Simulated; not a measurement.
One change: `C=NC#CC` becomes `CC#C[SiH3]`.

PBE0-D4/def2-TZVP geometries, multiplicity 1.

```json
{"property": "size of the dipole moment (ωB97M-V/def2-TZVPP) / D", "`C=NC#CC`": "1.64"}
{"property": "HOMO–LUMO gap (ωB97M-V/def2-TZVPP) / eV", "`C=NC#CC`": "9.66"}
{"property": "LUMO energy (PBE/def2-TZVPP) / eV", "`C=NC#CC`": "-2.34"}
{"property": "LUMO energy (B3LYP/def2-TZVPP) / eV", "`C=NC#CC`": "-1.60"}
{"property": "HOMO energy (ωB97M-V/def2-TZVPP) / eV", "`C=NC#CC`": "-8.90"}
{"property": "size of the dipole moment (PBE/def2-TZVPP) / D", "`C=NC#CC`": "1.54"}
```

Task: What does the change do to each property? (Estimate.)

Result: The calculation gave: 
```
                                          property  `CC#C[SiH3]`  shift
size of the dipole moment (ωB97M-V/def2-TZVPP) / D          1.64   0.00
           HOMO–LUMO gap (ωB97M-V/def2-TZVPP) / eV         12.16   2.50
                 LUMO energy (PBE/def2-TZVPP) / eV         -0.69   1.65
               LUMO energy (B3LYP/def2-TZVPP) / eV          0.04   1.64
             HOMO energy (ωB97M-V/def2-TZVPP) / eV         -9.95  -1.05
    size of the dipole moment (PBE/def2-TZVPP) / D          1.68   0.14
```

With PBE0 the HOMO falls by 1.05 eV and the LUMO rises by 1.61 eV, so the gap widens by about 2.66 eV. PBE moves the HOMO by -1.09 eV and ωB97M-V by -1.05 eV. Dipoles are sizes alone; their direction can turn.

B3LYP here is the variant with VWN-RPA as its local correlation; programs differ in this.

Positive LUMOs are unbound, so they and the gaps depend on the basis.

Wall times of runs on species here (10 atoms): PBE0-D4/def2-TZVPP single point (2 runs), 3.3 to 7.5 s each; B97M-V/def2-TZVPP single point (2 runs), 12 to 19 s each; wB97M-V/def2-TZVPP single point (2 runs), 14 to 21 s each; PBE0-D4/def2-TZVP relaxation (2 runs), 24 to 80 s each; PBE0-D4/def2-TZVP vibrational analysis (2 runs), 2.7 to 6.1 min each. They ran on 2 threads of Arm Neoverse V1 or Intel Xeon at 2.5 GHz. The hosts were shared with other jobs. The program was a development build.
